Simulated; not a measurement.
Isomers of C₄H₂F₄, relaxed with PBE0-D4/def2-TZVP; electronic energies, one conformer each and not always the lowest. Functionals use def2-TZVPP; CBS adds triple-zeta CCSD(T) − MP2 to the MP2 limit of def2-TZVPP and def2-QZVPP.

**Question.** Order them by energy at frozen-core CCSD(T)/CBS, lowest first. (Best estimate.)
A. `F/C=C(/F)C=C(F)F`
B. `FC1=CC(F)(F)C1F`
C. `C=C(F)C(F)=C(F)F`

**Answer.** B (0.0 kJ/mol), A (11.9 kJ/mol), C (26.9 kJ/mol).

**Question.** How do r2SCAN-D4, PBE-D4, B2PLYP, PBE0-D4 place them (kJ/mol, against `FC1=CC(F)(F)C1F`)? (Best estimate.)

**Answer.** Computed: 
| isomer | r2SCAN-D4 | PBE-D4 | B2PLYP | PBE0-D4 |
| --- | --- | --- | --- | --- |
| `C=C(F)C(F)=C(F)F` | 8.2 | 11.7 | 12.0 | 25.3 |
| `F/C=C(/F)C=C(F)F` | -7.0 | -5.3 | -5.1 | 8.6 |

Wall times of runs on species here: CCSD(T)/def2-TZVPP single point (3 runs), 5.4 to 5.9 min each. They ran on 8 threads of Arm Neoverse V1 or Arm Neoverse V2. Shared hosts; development build.
